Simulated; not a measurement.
`C[SiH2][NH][SnH3]` + `[CH3][SbH][SH]` → `C[SiH2][SbH][SH]` + `C[NH][SnH3]`  (redistribution)

Gas-phase electronic energies from the program, PBE0-D4/def2-TZVP geometries. CBS: MP2 limit from def2 TZ/QZ plus the TZ coupled-cluster correction, frozen cores. DFT in def2-TZVPP. def2 core potentials past Kr. For Sb, Sn outer-core shells are correlated without core-valence functions, which leaves a few kJ/mol of doubt a bond. One conformer a species, not always the lowest.

```json
{"level": "PBE-D4", "ΔE (eV)": "0.77"}
{"level": "ωB97M-V", "ΔE (eV)": "0.99"}
```

Question: What does CCSD(T)/CBS give? (An estimate is asked.)

Answer: Computed: +1.01 eV. The listed levels differ from it by -0.24, -0.02 eV.

Largest T1 diagnostic among the species: 0.013.

From PBE to PBE0 (25 % exact exchange), in def2-TZVPP and without D4, ΔE moves by +0.06 eV.

CCSD(T)/CBS has its own doubt, a few kJ/mol and more with outer-core shells, so smaller differences from it don't rank the levels.

Wall-clock times of runs on species here: PBE0-D4/def2-TZVP vibrational analysis (3 runs), 1.7 to 2.2 min each. They ran on 2 to 4 threads of Arm Neoverse V1 or Intel Xeon 6975P-C (where recorded). Some shared hosts; development build.
